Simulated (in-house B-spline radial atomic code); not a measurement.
Spin-orbit splittings of orbital energies (j = l + 1/2 less j = l - 1/2) and ratios of mean radii (lower j over upper j) along the 114-electron series, configuration [Rn] 5f14 6d10 7s2 7p2. Computed with a B-spline radial code for spherical atoms: Dirac-Hartree-Fock, average of the configuration, finite nuclei.

For ions that NIST doesn't list, the configuration is carried over from the isoelectronic series.

```csv
ion,Z,splitting of 6p (eV),radius ratio of 6p,splitting of 5f (eV),radius ratio of 5f,splitting of 7p (eV),radius ratio of 7p
Fl,114,55.338,0.80894,7.6445,0.97759,4.6598,0.68818
Mc+,115,60.303,0.80844,8.2053,0.9777,6.7978,0.74885
Lv2+,116,?,?,?,?,?,?
Ts3+,117,?,?,?,?,?,?
Og4+,118,77.796,0.80583,10.058,0.97787,14.022,0.79791
```

Q: Fill in the row of Lv2+.

A: splitting of 6p (eV): 65.684; radius ratio of 6p: 0.80778; splitting of 5f (eV): 8.794; radius ratio of 5f: 0.97779; splitting of 7p (eV): 9.0447; radius ratio of 7p: 0.77468.

Q: Fill in the row of Ts3+.

A: splitting of 6p (eV): 71.507; radius ratio of 6p: 0.80692; splitting of 5f (eV): 9.4112; radius ratio of 5f: 0.97784; splitting of 7p (eV): 11.444; radius ratio of 7p: 0.78902.

Q: With what power of Z does the column «splitting of 6p (eV)» change over this range?

A: A fit of the logarithm of its size against log Z from Z = 114 to 118 has slope 9.88. An unscreened hydrogenic electron would give 4 at low Z; screening makes the apparent power larger near the neutral end, and relativity raises it again at high Z.

Time and hardware: 5 timed runs behind this needed 1.8 to 3.2 s of wall time each (median 2.2 s), on one thread (processor not recorded).
